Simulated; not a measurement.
Sg+, 105 electrons, occupied as [Rn] 5f14 6d3.5 7s1.5 (fractional occupations, a model configuration).

Calculated with a radial shooting solver on a logarithmic mesh with Libxc functionals: scalar-relativistic Kohn-Sham, PBE, spin-unpolarised, spherical densities, finite nucleus; Fermi nuclear charge, rms radius 5.97 fm (estimated from 0.836 A^(1/3) + 0.57 fm).

Energy parts (eV):
total: -1100811.36
kinetic: 1394553.62
electron-nucleus: -2877094.59
Hartree: 398435.16
exchange-correlation: -16705.55

Orbitals (lengths in bohr, moments of r in powers of bohr):
orbital,occ.,eigenvalue (eV),<1/r>
1s,2,-165709.0,163.2
2s,2,-32853.12,38.56
2p,6,-25610.79,29.09
3s,2,-8666.653,13.93
3p,6,-6716.395,11.35
3d,10,-5388.201,10.31
4s,2,-2396.703,6.108
4p,6,-1763.871,5.115
4d,10,-1257.685,4.597
4f,14,-766.2309,4.250
5s,2,-587.1838,2.864
5p,6,-380.4569,2.389
5d,10,-201.6911,2.023
5f,14,-38.1284,1.521
6s,2,-98.9431,1.245
6p,6,-48.6687,0.9508
6d,3.5,-11.3555,0.5872
7s,1.5,-13.8706,0.4469

The highest occupied level is 6d at -11.355 eV. Summed over all electrons, <r^2> = 71.41 bohr^2, which gives a Langevin (diamagnetic) susceptibility term of -56.6 x 10^-6 cm^3/mol. The density falls to 0.001 e/bohr^3 at r = 4.43 bohr.

The calculation behind this took 0.26 s of wall time on one thread (processor not recorded).
